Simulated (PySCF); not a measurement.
C₃H₈F₃GeN.
Geometry (PBE0-D3(BJ)/def2-SVP, Å), atoms numbered from 1 in this order:
```xyz
16
C3H8F3GeN angstrom
C      0.3442    1.6828    0.2331
N      0.5611    0.3003   -0.1286
Ge     1.5525   -0.7736    0.9964
C     -0.3489   -0.2749   -1.0668
C     -1.6891   -0.7041   -0.4960
F     -2.3640    0.3212    0.0343
F     -2.4591   -1.2476   -1.4441
F     -1.5328   -1.6184    0.4714
H     -0.5140    1.8513    0.9105
H      0.1723    2.2905   -0.6736
H      1.2436    2.0867    0.7250
H      2.8595   -0.0096    1.2803
H      0.8466   -1.0756    2.3363
H      1.8055   -2.0781    0.2235
H     -0.5671    0.4350   -1.8858
H      0.0830   -1.1771   -1.5318
```

Computed with PySCF at wB97X-D/def2-SVPD, non-relativistic, on one gas-phase PBE0-D3(BJ)/def2-SVP geometry that isn't relaxed in the solvent. The solvent is an IEF-PCM continuum (Bondi radii, 1.10 Å for H, scaled by 1.2), and excitations are vertical TDDFT with non-equilibrium linear response and a frozen core. Only the electrostatic response of the medium enters. Spin–orbit coupling is left out although an atom past zinc is present.

Gas-phase singlets (H = HOMO, L = LUMO):

```tsv
state	E (eV)	λ (nm)	f	leading configurations
S1	6.017	206	0.003	H→L+1 61%, H→L 34%
S2	6.544	189	0.044	H→L 60%, H→L+1 29%
S3	7.144	174	0.002	H→L+3 48%, H→L+2 28%, H→L+5 17%
S4	7.406	167	0.001	H→L+3 38%, H→L+2 37%
S5	7.420	167	0.040	H→L+4 89%
```

What are the lowest 5 singlets in chloroform (ε = 4.711)?

```csv
state,E (eV),λ (nm),f,leading configurations,change by rank (eV)
S1,6.031,206,0.004,"H→L+1 62%, H→L 31%",+0.014
S2,6.522,190,0.058,"H→L 63%, H→L+1 27%",-0.022
S3,7.130,174,0.002,"H→L+3 55%, H→L+2 21%, H→L+5 17%",-0.014
S4,7.391,168,0.036,"H→L+4 51%, H→L+3 16%, H→L+2 15%",-0.015
S5,7.455,166,0.019,"H→L+4 39%, H→L+3 20%, H→L+2 17%",+0.035
```

How do the frontier levels move from gas to chloroform?

```csv
orbital,gas (eV),solvent (eV),change (eV),"Löwdin shares, gas","Löwdin shares, solvent"
LUMO+2,2.82,2.88,+0.06,"Ge3 17 %, H15 13 %, C5 11 %, F7 11 %","F7 17 %, Ge3 16 %, C5 16 %, F6 11 %"
LUMO+1,2.04,2.22,+0.18,"Ge3 43 %, H13 11 %, H12 11 %, H14 10 %","Ge3 42 %, H13 11 %, H12 11 %, H14 10 %"
LUMO,1.75,1.90,+0.15,"Ge3 46 %, H14 9 %, H12 9 %, H13 7 %","Ge3 47 %, H12 9 %, H14 9 %, H13 8 %"
HOMO,-8.54,-8.37,+0.17,"N2 54 %, C1 10 %, C4 7 %, Ge3 7 %","N2 54 %, C1 10 %, Ge3 7 %, C4 7 %"
HOMO-1,-11.61,-11.42,+0.19,"Ge3 35 %, H14 25 %, H13 13 %, N2 10 %","Ge3 33 %, H14 28 %, N2 11 %, C1 10 %"
HOMO-2,-11.64,-11.47,+0.17,"Ge3 40 %, H12 32 %, H14 10 %, H13 7 %","Ge3 39 %, H12 33 %, H13 9 %, N2 5 %"
HOMO-3,-11.85,-11.67,+0.18,"N2 25 %, Ge3 21 %, H13 13 %, C4 10 %","Ge3 23 %, N2 22 %, H13 17 %, C4 9 %"
```

The HOMO–LUMO gap goes from 10.29 to 10.28 eV.

On Arm Neoverse V1, one thread, shared host with 32 logical CPUs at a one-minute load of 18, this took 69 s of wall time and 1.3 GiB of memory at its peak. This is the whole response run at wB97X-D/def2-SVPD in chloroform, SCF included.
